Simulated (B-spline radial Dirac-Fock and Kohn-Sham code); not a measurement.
# Neutral hassium: differential elastic cross section for electrons at 6.11 keV

Model: relativistic (Dirac) partial waves in the static field of the Dirac-Fock atom with Furness-McCarthy exchange, without polarisation or absorption potentials. Program: an atomic code on a B-spline grid.

```csv
θ (°),dσ/dΩ (a₀²/sr),Sherman function
0,329,0.000
0.5,318,0.000
1,286,0.000
2,196,0.000
4,68.7,0.000
8,11.3,0.002
12,3.44,0.004
16,1.54,0.001
24,0.526,-0.024
32,0.242,-0.023
45,0.0977,0.098
60,0.0406,0.033
75,0.0277,-0.288
90,0.0299,-0.065
105,0.0233,0.292
120,0.00864,0.597
135,0.0103,-0.454
150,0.0442,-0.271
165,0.0919,-0.107
180,0.115,0.000
```

The total elastic cross section is 5.14 a₀², the first transport cross section 0.449 a₀² and the second, weighted with (3/2) sin²θ, 0.568 a₀². The mean deflection is ⟨1 − cos θ⟩ = 0.0873, and 3.2 % of the collisions scatter beyond 90°.

On this grid of angles the cross section has minima near 75°, 120°.

Phase shifts modulo π (rad) for κ = −1 to −5: 0.385, 1.278, -0.382, 1.383, 0.324.

Values without a named source are computed, but for edge energies of neutral atoms, which are taken from tables.
